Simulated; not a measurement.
Isomers

Structures of C₃H₅Si (charge +1), singlet, relaxed at PBE0-D4/def2-TZVP (vibrations not checked; lower isomers may exist, and structures with a doubtful reference or unclear bonds are left out). Basis: def2-TZVPP; cores frozen in the correlated methods. B3LYP uses VWN-RPA correlation.

Question: Rank them by CCSD(T) energy, lowest first, and give each one's height above the lowest. Links in brackets join atoms within 1.22 times the sum of their covalent radii (1.1 for two metals). (To be estimated.)
A.
C₃H₅Si ([CH2][CH][Si][CH2]), total charge +1
```
9
angstrom
C 0.6634 1.9280 -0.1414
C 0.1415 0.8147 -0.6806
Si -0.1455 -0.6314 0.3481
C -0.6896 -2.2260 0.5033
H 0.9315 2.0105 0.9072
H 0.8383 2.8067 -0.7563
H -0.1212 0.7508 -1.7338
H -1.6551 -2.4186 0.9711
H 0.0367 -3.0349 0.5824
```
B.
C₃H₅Si ([CH3][C][C][SiH2]), total charge +1
```
9
angstrom
C -0.2949 -0.5842 -0.2455
C 0.2277 0.4378 0.1735
C 0.8328 1.6302 0.6693
Si -1.0277 -2.0256 -0.8423
H 0.7007 2.4539 -0.0375
H 1.8970 1.4699 0.8638
H -2.1684 -1.9479 -1.7668
H -0.5172 -3.3412 -0.4293
H 0.3501 1.9070 1.6148
```
C.
C₃H₅Si ([CH3][CH][CH][Si]), total charge +1
```
9
angstrom
C -0.0347 0.9896 -1.0275
Si -1.1110 -0.1221 -1.9231
C 0.3556 0.4898 0.1759
C -0.0554 -0.8298 0.7067
H 0.3079 1.9693 -1.3525
H 1.0149 1.0740 0.8177
H 0.8227 -1.4543 0.9011
H -0.7238 -1.4046 0.0392
H -0.5764 -0.7120 1.6626
```
D.
C₃H₅Si ([CH3][Si]1[CH][CH]1), total charge +1
```
9
angstrom
C 0.9168 0.1673 -1.5213
Si 0.0056 -0.0003 -0.0501
C -0.2854 0.8346 -1.5472
C -0.3433 -0.5520 1.6515
H -0.7990 1.4449 -2.2805
H 1.7303 0.0407 -2.2257
H 0.2205 -1.4612 1.8705
H -0.0287 0.2456 2.3341
H -1.4167 -0.7196 1.7688
```

Answer: Computed: D (0.00 kcal/mol), C (1.06 kcal/mol), B (7.98 kcal/mol), A (28.13 kcal/mol). Heights count from the lowest.

Question: Do PBE-D4, r2SCAN-D4, PBE0-D4, B3LYP-D4, wB97M-V, HF, MP2 give the same order? (A judgement: the text doesn't fix the answer.)

Answer: Computed: Lowest first: B3LYP-D4 C < D < B < A. The others agree with CCSD(T).

T1 diagnostic: at most 0.018. The restricted Hartree–Fock reference is unstable towards an unrestricted one at one or more of these structures. A large double-excitation amplitude points to some diradical character; no triplet was computed.

For scale, one of the runs: CCSD(T)/def2-TZVPP, 205 basis functions, launched by `dft run in.yaml --threads 2 --pin off --events-out ev --progress --plain --max-ram 4352MiB`. Time: 59 s of wall clock on 2 CPU threads of an Intel Xeon Platinum 8259CL; the host was shared. Peak host memory: 2.6 GiB.
